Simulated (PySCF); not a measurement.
H6BN, septet, at the geometry of the source list (a higher spin typed on purpose: for a closed-shell molecule this is an excited state); MP2/6-31G (PySCF).

PySCF was given this input:
```python
from pyscf import gto, scf, mp

mol = gto.Mole()
mol.atom = '''
    B    -0.824500    0.108500   -0.017900
    N     0.820900   -0.110000    0.018300
    H    -1.225800   -0.630900   -0.859700
    H    -0.985700    1.257400   -0.288300
    H    -1.207600   -0.172300    1.073800
    H     1.018100   -1.066800    0.287500
    H     1.215800    0.535400    0.692800
    H     1.188900    0.078800   -0.906600
'''
mol.basis = '6-31g'
mol.charge = 0
mol.spin = 6
mol.verbose = 5
mol.build()

mf = scf.UHF(mol)
mf.kernel()

pt = mp.MP2(mf)
pt.kernel()
print('E(MP2) = %.10f' % pt.e_tot)
mf.analyze()
```

Write the output that PySCF gives for this input, abridged.


```
PySCF version 2.14.0

[INPUT] verbose = 5
[INPUT] max_memory = 4000
[INPUT] num. atoms = 8
[INPUT] num. electrons = 18
[INPUT] charge = 0
[INPUT] spin (= nelec alpha-beta = 2S) = 6
[INPUT] symmetry False subgroup None
[INPUT] Mole.unit = angstrom
[INPUT] Symbol           X                Y                Z      unit          X                Y                Z       unit  Magmom
[...]
[INPUT] ---------------- BASIS SET ----------------
[INPUT] l, kappa, [nprim/nctr], expnt,             c_1 c_2 ...
[INPUT] H
[...]
                                2.8253937         0.23472695
                                0.6401217         0.81375733
[...]
[INPUT] B
[...]
                                310.64957         0.0142515
                                70.683033         0.0695516
                                19.86108          0.2325729
                                6.2993048         0.4670787
                                2.127027          0.3634314
[...]
                                1.1903377         -0.1307889
                                0.3594117         1.1309444
[...]
                                1.1903377         0.3078467
                                0.3594117         0.7434568
[...]
[INPUT] N
[...]
                                627.4579          0.013995
                                142.9021          0.068587
                                40.23433          0.232241
                                12.82021          0.46907
                                4.390437          0.360455
[...]
                                2.71628           -0.169118
                                0.772218          1.145852
[...]
                                2.71628           0.323907
                                0.772218          0.740895
[...]
nuclear repulsion = 40.7637439694102
number of shells = 22
number of NR pGTOs = 68
number of NR cGTOs = 30
basis = 6-31g
ecp = {}

******** <class 'pyscf.scf.uhf.UHF'> ********
method = UHF
initial guess = minao
damping factor = 0
level_shift factor = 0
DIIS = <class 'pyscf.scf.diis.CDIIS'>
diis_start_cycle = 1
diis_space = 8
diis_damp = 0
SCF conv_tol = 1e-09
SCF conv_tol_grad = None
SCF max_cycles = 50
direct_scf = True
direct_scf_tol = 1e-13
number electrons alpha = 12  beta = 6
Set gradient conv threshold to 3.16228e-05
E1 = -189.77508666819514  E2 = 66.41251920721369  Ecoul = 79.01495189524593  Exc = -12.602432688032238
init E= -82.5988234915713
cond(S) = 493.5865162952363

  alpha mo_energy =
[-15.66154695  -7.68492838  -1.5135094   -0.90108561  -0.62651731
  -0.62640273  -0.41432164  -0.35394006  -0.35366393   0.11878107
   0.24251664   0.24270069   0.25299565   0.28194396   0.28253373
   0.28666321   0.56948695   0.56960009   0.61152009   0.84990549
   0.94284209   0.94381822   1.05428818   1.13919514   1.15019637
   1.15039385   1.20568697   1.23025483   1.23085574   1.75300005]
  beta  mo_energy =
[-15.66154695  -7.68492838  -1.5135094   -0.90108561  -0.62651731
  -0.62640273  -0.41432164  -0.35394006  -0.35366393   0.11878107
   0.24251664   0.24270069   0.25299565   0.28194396   0.28253373
   0.28666321   0.56948695   0.56960009   0.61152009   0.84990549
   0.94284209   0.94381822   1.05428818   1.13919514   1.15019637
   1.15039385   1.20568697   1.23025483   1.23085574   1.75300005]
multiplicity <S^2> = 12  2S+1 = 7
E1 = -186.41751274138005  E2 = 64.39521162250593  Ecoul = 76.66033664480382  Exc = -12.265125022297894
cycle= 1 E= -81.258557149464  delta_E= 1.34  |g|= 0.371  |ddm|= 9.35

  alpha mo_energy =
[-15.71802509  -8.1241189   -1.37216732  -1.13198221  -0.90361416
  -0.90334324  -0.75895034  -0.75774566  -0.75770071  -0.19484391
  -0.04369613  -0.0425642    0.07319926   0.0740538    0.08719142
   0.10013737   0.33931077   0.33967687   0.34346119   0.67353648
   0.83911969   0.83956376   0.88007559   1.00668874   1.00714795
   1.04120153   1.17120548   1.17138839   1.22907856   1.68040496]
  beta  mo_energy =
[-15.66630853  -8.10741146  -1.15988625  -0.85239484  -0.64643705
  -0.64632391  -0.33455007  -0.33428705  -0.25293223   0.12530541
   0.16430586   0.16471415   0.1932227    0.35190047   0.35209828
   0.3528715    0.44638504   0.46016484   0.46050035   0.76331262
   0.92942808   0.92987085   0.97338326   1.08345591   1.08390514
   1.13634007   1.27842035   1.27852789   1.33286935   1.75376379]
multiplicity <S^2> = 12.008247  2S+1 = 7.002356
E1 = -187.85448695334208  E2 = 65.71178723708537  Ecoul = 78.06427777223642  Exc = -12.352490535151048
cycle= 2 E= -81.3789557468465  delta_E= -0.12  |g|= 0.178  |ddm|= 4.32

  alpha mo_energy =
[-15.72367132  -7.82150932  -1.38866415  -1.00079246  -0.84865627
  -0.84850785  -0.73371269  -0.72696261  -0.7268624   -0.17709619
  -0.05648342  -0.05602366   0.12881706   0.15943286   0.1602251
   0.19638768   0.4376759    0.43787685   0.46219355   0.73378533
   0.86750178   0.86815126   0.990239     1.00681797   1.07795335
   1.07870525   1.10500617   1.10523654   1.16328734   1.67400837]
  beta  mo_energy =
[-15.66864973  -7.80068483  -1.1813551   -0.71424695  -0.66928504
  -0.66871912  -0.20257522  -0.20237951  -0.1642849    0.19818467
   0.26513543   0.26562658   0.28515529   0.32284747   0.34437321
   0.34504886   0.53059557   0.53089866   0.58402854   0.8372466
   0.94214831   0.94292472   1.0867308    1.12139592   1.18555116
   1.18630677   1.21289608   1.21322358   1.25931766   1.74847518]
multiplicity <S^2> = 12.011109  2S+1 = 7.0031734
E1 = -188.06133198797104  E2 = 65.8915425447027  Ecoul = 78.31162330448872  Exc = -12.420080759786018
cycle= 3 E= -81.4060454738582  delta_E= -0.0271  |g|= 0.0704  |ddm|= 1.02

  alpha mo_energy =
[-15.62296421  -7.83042984  -1.34466272  -1.00111427  -0.81889667
  -0.81870652  -0.72328357  -0.72312361  -0.71056406  -0.17815037
  -0.044457    -0.04385632   0.14715026   0.16491473   0.16565748
   0.19965004   0.43678743   0.43703255   0.46222008   0.73956245
   0.88634059   0.88694546   1.00344452   1.01486594   1.08035736
[...]
SCF not converged.
E(UMP2) = -81.6100346041919  E_corr = -0.171497135737542
E(SCS-UMP2) = -81.6039757470552  E_corr = -0.1654382786009
E(MP2) = -81.6100346042
Total Energy =                         -81.438537468454342
[...]
0 B 2pz          0.13368  -0.00449  -0.00399  -0.01778  -0.04010
0 B 3px          0.00039  -0.01679   0.19568   0.01058  -0.00251
0 B 3py         -0.01368  -0.13349  -0.02458   0.06017  -0.02950
0 B 3pz         -0.13348   0.01256   0.00462  -0.02954  -0.06159
1 N 1s           0.00001  -0.00003   0.00040  -0.00015   0.00001
1 N 2s           0.00109  -0.00536   0.27146   0.02249  -0.00226
1 N 3s           0.00081  -0.00298   0.10073  -0.03823   0.00477
1 N 2px         -0.00149   0.00938  -0.08996  -0.01745   0.01086
1 N 2py          0.00145   0.06402   0.00711  -0.33497   0.16779
1 N 2pz          0.06075  -0.00383  -0.00076   0.16720   0.33505
1 N 3px         -0.00240   0.09279   0.63645  -0.00537  -0.01006
1 N 3py          0.07336   0.80897  -0.06634   0.39483  -0.20396
1 N 3pz          0.81763  -0.07160   0.00787  -0.20420  -0.38767
2 H 1s           0.08799   0.07607  -0.00429  -0.00503  -0.01106
2 H 2s          -0.12176  -0.10259   0.04059   0.00549   0.02022
3 H 1s           0.02340  -0.11505  -0.00698  -0.02617   0.00256
3 H 2s          -0.02968   0.15789   0.04374   0.04536  -0.00303
4 H 1s          -0.10995   0.03573  -0.00396  -0.00316   0.01181
4 H 2s           0.14892  -0.05159   0.03935   0.00416  -0.02226
5 H 1s          -0.00715   0.02117  -0.08811  -0.35182   0.06526
5 H 2s           0.08006  -0.39167   0.31971   0.58389  -0.10488
6 H 1s          -0.01076  -0.01340  -0.08266   0.09136  -0.31884
6 H 2s           0.29294   0.25448   0.31321  -0.15435   0.53319
7 H 1s           0.01772  -0.00232  -0.08333   0.20119   0.26054
7 H 2s          -0.36810   0.11939   0.31474  -0.33337  -0.43653
               #26       #27       #28       #29       #30
0 B 1s           0.00208   0.00214   0.00010  -0.00006  -0.00001
0 B 2s          -0.29658  -0.29327  -0.01122   0.00416  -0.00407
0 B 3s           0.28612   0.10588   0.00421  -0.00110  -0.10513
0 B 2px          0.01375   0.13212  -0.01458   0.04073   0.09028
0 B 2py          0.00408  -0.00592  -0.19253   0.28906  -0.01208
0 B 2pz          0.00080   0.01004  -0.29192  -0.19284   0.00199
0 B 3px         -0.07205  -0.12634   0.00654  -0.02280   0.05717
0 B 3py          0.01545   0.00697   0.11211  -0.16856  -0.00736
0 B 3pz         -0.00519  -0.00650   0.17096   0.11211   0.00090
1 N 1s           0.00078  -0.00096  -0.00003   0.00003   0.00223
1 N 2s          -0.18448   0.17461   0.00478  -0.00336  -0.01846
1 N 3s           0.24933  -0.29715  -0.00982   0.00751   0.89020
1 N 2px         -0.21560   0.10380   0.00401  -0.00609   0.08163
1 N 2py         -0.01294  -0.00489   0.01767  -0.03116  -0.01019
1 N 2pz          0.01077  -0.00232   0.03208   0.01803   0.00140
1 N 3px          0.37271  -0.30801   0.00802  -0.02689  -0.28662
1 N 3py         -0.00273   0.01962   0.16179  -0.21858   0.04029
1 N 3pz         -0.01284  -0.00777   0.21930   0.16049  -0.00666
2 H 1s           0.14758   0.19818  -0.30657   0.05096   0.02527
2 H 2s          -0.25337  -0.37010   0.60550  -0.10226  -0.05990
3 H 1s           0.14359   0.17768   0.11742  -0.30247   0.02585
3 H 2s          -0.24614  -0.33035  -0.22939   0.59712  -0.06146
4 H 1s           0.14442   0.18368   0.21134   0.24179   0.02546
4 H 2s          -0.24734  -0.34185  -0.41775  -0.47718  -0.06001
5 H 1s           0.11381  -0.11232  -0.00926   0.01120   0.01390
5 H 2s          -0.20155   0.19522  -0.02242   0.08451   0.16256
6 H 1s           0.16946  -0.12656   0.00717   0.00299   0.01295
6 H 2s          -0.29708   0.21355   0.09706  -0.02421   0.16422
7 H 1s           0.17531  -0.12744  -0.00777  -0.00727   0.01295
7 H 2s          -0.30325   0.21927  -0.05822  -0.07240   0.16456

To work with the spin densities directly, `use mulliken_meta_spin()` only printing them here.

 ** Mulliken spin pop alpha/beta on meta-lowdin orthogonal AOs **
 ** Mulliken Spin Density (per AO)  **
spin_pop of  0 B 1s       -0.00004
spin_pop of  0 B 2s       -0.05770
spin_pop of  0 B 3s        0.00372
spin_pop of  0 B 2px       0.75693
spin_pop of  0 B 2py       0.72910
spin_pop of  0 B 2pz       0.72391
spin_pop of  0 B 3px       0.05732
spin_pop of  0 B 3py       0.14058
spin_pop of  0 B 3pz       0.14015
spin_pop of  1 N 1s       -0.00000
spin_pop of  1 N 2s        0.24169
spin_pop of  1 N 3s        0.02048
spin_pop of  1 N 2px       0.56501
spin_pop of  1 N 2py       0.13935
spin_pop of  1 N 2pz       0.12415
spin_pop of  1 N 3px       0.00581
spin_pop of  1 N 3py       0.01629
spin_pop of  1 N 3pz       0.01586
spin_pop of  2 H 1s        0.53847
spin_pop of  2 H 2s        0.05557
spin_pop of  3 H 1s        0.55588
spin_pop of  3 H 2s        0.05655
spin_pop of  4 H 1s        0.55513
spin_pop of  4 H 2s        0.06233
spin_pop of  5 H 1s        0.08559
spin_pop of  5 H 2s        0.06164
spin_pop of  6 H 1s        0.12643
spin_pop of  6 H 2s        0.08199
spin_pop of  7 H 1s        0.11970
spin_pop of  7 H 2s        0.07810
 ** Mulliken Spin Density (per atom)  **
spin density of  0 B =      2.49399
spin density of  1 N =      1.12862
spin density of  2 H =      0.59404
spin density of  3 H =      0.61242
spin density of  4 H =      0.61746
spin density of  5 H =      0.14724
spin density of  6 H =      0.20842
spin density of  7 H =      0.19780
 ** Mulliken pop alpha/beta on meta-lowdin orthogonal AOs **
 ** Mulliken pop       alpha | beta **
[...]
In total            12.00000 | 6.00000
 ** Mulliken atomic charges   ( Nelec_alpha | Nelec_beta ) **
charge of  0B =     -0.62826  (     4.06113      1.56714 )
charge of  1N =     -0.26013  (     4.19438      3.06576 )
charge of  2H =      0.18283  (     0.70561      0.11157 )
charge of  3H =      0.16694  (     0.72274      0.11032 )
charge of  4H =      0.16367  (     0.72690      0.10943 )
charge of  5H =      0.15583  (     0.49571      0.34847 )
charge of  6H =      0.10360  (     0.55241      0.34399 )
charge of  7H =      0.11554  (     0.54113      0.34333 )
Dipole moment(X, Y, Z, Debye):  1.10285, -0.56562, -0.01111
```

Convergence was not reached.
